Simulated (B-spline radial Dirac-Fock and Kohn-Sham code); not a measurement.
ΔSCF core binding energies without Breit or QED terms, calculated with a radial atomic solver.

A sound run for the free lawrencium atom, configuration [Rn] 5f14 7s2 7p1: The ground state converged in 11 iterations, with total energy -37706.91008 Ha, virial ratio 1.76048 and highest orbital energy -3.52 eV. ΔSCF binding energies: K (1s) 154068.9 eV, L3 (2p3/2) 22450.8 eV, M5 (3d5/2) 4895.9 eV.

A second run, with one unsound setting: The ground state had not converged after 3 iterations, with total energy -37706.85662 Ha, virial ratio 1.76076 and highest orbital energy -3.44 eV. ΔSCF binding energies: K (1s) 154067.4 eV, L3 (2p3/2) 22449.4 eV, M5 (3d5/2) 4894.6 eV (not all states converged, so these are not final).

```
iter   energy (Ha)        error
   1   -37702.33175647  5.89e+00
   2   -37704.97801119  3.96e-01
   3   -37706.85661651  1.13e-01
```

Question: Which fault fits the second run best?
A. speed of light below Z
B. nuclear radius in wrong units
C. too few iterations
D. mesh too coarse

Answer: C. The input had maxit = 3: maxit ends the run before self-consistency.
